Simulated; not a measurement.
Reactions of C$_{2}$H$_{6}$AlFO, SMILES `C[O][AlH][CH2]F`.

Calculated with an electronic-structure code (gas phase, PBE0-D4/def2-TZVP geometries, no zero-point term in ΔE). CBS: MP2 limit from def2 TZ/QZ plus the TZ coupled-cluster correction, frozen cores. This one scheme is used for every species. Each species was taken in one conformer, which may not be the lowest.

Task: Order these by ΔE at CCSD(T)/CBS, lowest first. (An estimate is asked.)
A. `C[O][AlH][CH2]F` → `F[CH2][AlH2]` + `C=O`
B. `C[O][AlH][CH2]F` → `[CH3][Al]([F])[CH2]O`
C. `C[O][AlH][CH2]F` + `N[SiH](N)[SiH3]` → `CN[SiH](N)[SiH3]` + `[OH][AlH][CH2]F`
D. `C[O][AlH][CH2]F` + `[SiH3][SiH3]` → `C[O][AlH][SiH2][SiH3]` + `CF`
E. `C[O][AlH][CH2]F` + `O[Si](O)([SiH3])O[SiH3]` → `F[CH2][AlH][SiH3]` + `CO[Si](O)(O)O[SiH3]`

Result: B (-153.7 kJ/mol), D (-38.5 kJ/mol), C (-20.4 kJ/mol), E (+2.8 kJ/mol), A (+249.3 kJ/mol).

Largest T1 diagnostic: 0.015, for `C=O`.

Wall-clock times of runs on species here: PBE0-D4/def2-TZVP vibrational analysis (7 runs), 4 s to 2.8 min each. They ran on 2 to 4 threads of Arm Neoverse V1 (where recorded). Some shared hosts; development build.
